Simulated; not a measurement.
Species: Sb4+. Configuration: [Ar] 3d10 4s2 4p4 4d10 5s1 4f2 (not the ground configuration). Calculated with a radial shooting solver on a logarithmic mesh with Libxc functionals: scalar-relativistic Kohn-Sham, B86b exchange with PBE correlation, spin-polarised, spherical densities, finite nucleus; open shells are filled with parallel spins first (spin-orbit coupling, left out, can overturn this in heavy ions); Fermi nuclear charge, rms radius 4.6802 fm.

Local quantities along the radius. ELF = 1/(1 + alpha^2) is the electron localisation function; alpha = (tau - tau_W)/tau_unif compares the Pauli kinetic energy density with that of the uniform gas (summed over spins); r v_xc is r times the local exchange-correlation potential of spin up (hartree bohr). tau is taken from the large components.

r (bohr)    ELF    alpha   r v_xc
0.001988  0.999  0.02398  -0.1381
0.00263   0.999  0.02567  -0.1621
0.00348   0.999  0.02857  -0.1930
0.004642  0.999  0.03353  -0.2323
0.006142  0.998  0.04164  -0.2781
0.008126  0.997  0.05576  -0.3302
0.01075   0.993  0.08211  -0.3862
0.01423   0.982   0.1359  -0.4412
0.01898   0.936   0.2622  -0.4893
0.02511   0.764   0.5551  -0.5216
0.03322   0.444    1.120  -0.5408
0.04395   0.316    1.472  -0.5672
0.05816   0.487    1.026  -0.6825
0.07757   0.723   0.6189  -0.8304
0.1026    0.721   0.6218  -0.8991
0.1358    0.441    1.126  -0.8828
0.1797    0.345    1.379  -0.9181
0.2396    0.653   0.7286   -1.145
0.3171    0.757   0.5662   -1.207
0.4195    0.418    1.179   -1.034
0.5551    0.226    1.848  -0.9626
0.7345    0.655   0.7250   -1.254
0.9796    0.665   0.7099   -1.261
1.296     0.397    1.234   -1.080
1.715     0.208    1.953  -0.9242
2.269     0.136    2.521  -0.7949
3.002     0.040    4.907  -0.6065
4.004     0.006    12.68  -0.4684
5.298     0.001    43.96  -0.3370
7.01      0.000    302.4  -0.1707

On this mesh the ELF has minima near r = 0.044, 0.16, 0.48 bohr, which separate the shells, and maxima near 0.089 (0.76), 0.32 (0.76), 0.85 (0.71).

Cost: the run behind this took 0.33 s (wall time) on one thread of Arm Neoverse N1. The host was shared with other jobs.
